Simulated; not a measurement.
All-electron atom: Sg+ in [Rn] 5f14 6d3 7s2.

Calculated with a radial shooting solver on a logarithmic mesh with Libxc functionals: non-relativistic Kohn-Sham, TPSS, spin-polarised, spherical densities, point nucleus; open shells are filled with parallel spins first (spin-orbit coupling, left out, can overturn this in heavy ions); meta-GGA in the generalised Kohn-Sham scheme; relativity is left out, which matters for an element this heavy.

Energy parts (hartree):
total: -35928.5275
kinetic: 35922.3170
electron-nucleus: -85196.4110
Hartree: 13894.0957
exchange-correlation: -548.5293

Orbitals (lengths in bohr, moments of r in powers of bohr; r(max) is where P^2 peaks; r(90%) holds 90 % of the orbital's charge):
orbital,occ.,eigenvalue (hartree),r(max),<r^4>,r(90%),<1/r>
1s up,1,-4956.963,0.009467,1.849e-07,0.0253,105.5
1s down,1,-4956.964,0.009467,1.849e-07,0.0253,105.5
2s up,1,-884.9523,0.05101,0.00002828,0.0907,25.16
2s down,1,-884.9489,0.05101,0.00002828,0.0907,25.16
2p up,3,-860.0899,0.03942,0.00001740,0.0804,25.21
2p down,3,-860.0875,0.03942,0.00001740,0.0804,25.21
3s up,1,-233.9327,0.1367,0.0008702,0.212,10.03
3s down,1,-233.9319,0.1367,0.0008702,0.212,10.03
3p up,3,-221.4139,0.1277,0.0007444,0.205,10.01
3p down,3,-221.4131,0.1277,0.0007444,0.205,10.01
3d up,5,-198.0989,0.09895,0.0004611,0.183,9.973
3d down,5,-198.0970,0.09895,0.0004611,0.183,9.973
4s up,1,-63.89854,0.2925,0.01513,0.431,4.678
4s down,1,-63.89729,0.2925,0.01513,0.431,4.678
4p up,3,-57.82314,0.2881,0.01512,0.432,4.609
4p down,3,-57.82155,0.2881,0.01511,0.432,4.609
4d up,5,-46.44850,0.2742,0.01460,0.430,4.478
4d down,5,-46.44612,0.2742,0.01460,0.430,4.478
4f up,7,-30.48690,0.2266,0.01236,0.414,4.287
4f down,7,-30.48449,0.2266,0.01235,0.414,4.287
5s up,1,-14.88280,0.5803,0.2308,0.849,2.262
5s down,1,-14.87862,0.5803,0.2309,0.849,2.262
5p up,3,-12.31328,0.5914,0.2654,0.880,2.177
5p down,3,-12.30937,0.5915,0.2654,0.880,2.176
5d up,5,-7.69755,0.6162,0.3747,0.962,1.990
5d down,5,-7.69336,0.6163,0.3738,0.962,1.990
5f up,7,-2.00066,0.6791,1.093,1.25,1.593
5f down,7,-1.98911,0.6789,1.060,1.24,1.598
6s up,1,-2.46108,1.220,5.618,1.89,0.9672
6s down,1,-2.40785,1.213,5.464,1.88,0.9759
6p up,3,-1.70056,1.314,8.683,2.11,0.8704
6p down,3,-1.63722,1.306,8.490,2.09,0.8788
6d up,3,-0.58128,1.642,36.34,3.03,0.6327
6d down,0,-0.50912,1.639,41.23,3.12,0.6275
7s up,1,-0.41308,2.996,232.8,4.81,0.3702
7s down,1,-0.37965,3.091,271.9,5.01,0.3532
7p up,0,-0.26563,3.547,511.3,5.88,0.3053
7p down,0,-0.24533,3.675,607.3,6.15,0.2904

The highest occupied level is 7s down at -10.331 eV. The configuration is held as typed, so some empty levels lie below it. Spin moment in Bohr magnetons: 3. Summed over all electrons, <r^2> = 81.30 bohr^2, which gives a Langevin (diamagnetic) susceptibility term of -64.4 x 10^-6 cm^3/mol.

The run behind this took 0.31 s (wall time) on one thread (processor not recorded).
